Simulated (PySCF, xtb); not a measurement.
C2H7InO, SMILES CC[O][InH2]. Other conformers were not sampled.

Harmonic wavenumbers (cm⁻¹) from GFN2-xTB in xtb at its own minimum, in rising order: 101, 127, 148, 286, 347, 358, 392, 493, 578, 833, 929, 1081, 1108, 1142, 1250, 1327, 1378, 1462, 1464, 1488, 1503, 1641, 2853, 2875, 2936, 2943, 3025.

Q: What does PBE-D3(BJ)/def2-SVP (PySCF) give at its own minimum? (The exact figures need the calculation; the answer reports its results.)

A: 55, 136, 160, 306, 364, 441, 490, 507, 548, 771, 879, 1063, 1114, 1136, 1251, 1320, 1351, 1405, 1411, 1434, 1743, 1781, 2888, 2916, 2953, 3040, 3051. Paired by order, the mean absolute difference is 47 cm⁻¹ and the zero-point energies are 48.7 and 49.3 kcal/mol.
